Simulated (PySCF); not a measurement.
Converging HAt in the basis (CCSD(T))

PySCF, RHF reference; singlet, unpaired electrons none; De to H + At without counterpoise correction. Frozen cores follow the default of each basis and core potential.

```tsv
basis	relativity	functions	Re (Å)	ωe (cm⁻¹)	De (eV)	frozen orbitals
cc-pVDZ/cc-pVDZ-PP	scalar-relativistic core potentials	28	1.703	2149	2.89	4
def2-SVP	scalar-relativistic core potentials	31	1.704	2134	2.87	4
def2-SVPD	scalar-relativistic core potentials	43	1.706	2129	2.96	4
cc-pVTZ/cc-pVTZ-PP	scalar-relativistic core potentials	53	1.698	2177	3.12	4
def2-TZVP	scalar-relativistic core potentials	56	1.701	2155	2.98	4
x2c-TZVPPall	spin-free X2C	97	1.693	2159	3.12	34
```

(1) How does each smaller set differ from the one with most functions, x2c-TZVPPall?

Correlated steps freeze the inner cores (4 to 34 orbitals); shallow outer-core shells are correlated. Correlated levels converge slowly with the basis: in double zeta they bind strong bonds too weakly, by up to about 1 eV, and carry superposition errors of some tenths. These are scalar-relativistic numbers at best; spin–orbit coupling would shift them, the dissociation energy most. Where the molecule has an RHF reference, its open-shell atoms are computed with UHF.

Answers

(1) cc-pVDZ/cc-pVDZ-PP: +1.0 pm, -0.5 % in ωe, -0.23 eV in De; def2-SVP: +1.1 pm, -1.2 % in ωe, -0.25 eV in De; def2-SVPD: +1.3 pm, -1.4 % in ωe, -0.16 eV in De; cc-pVTZ/cc-pVTZ-PP: +0.5 pm, +0.8 % in ωe, +0.00 eV in De; def2-TZVP: +0.8 pm, -0.2 % in ωe, -0.14 eV in De. All at CCSD(T); the set with most functions is neither the basis-set limit nor always the best. The rows treat relativity differently, so the differences are not basis effects alone.
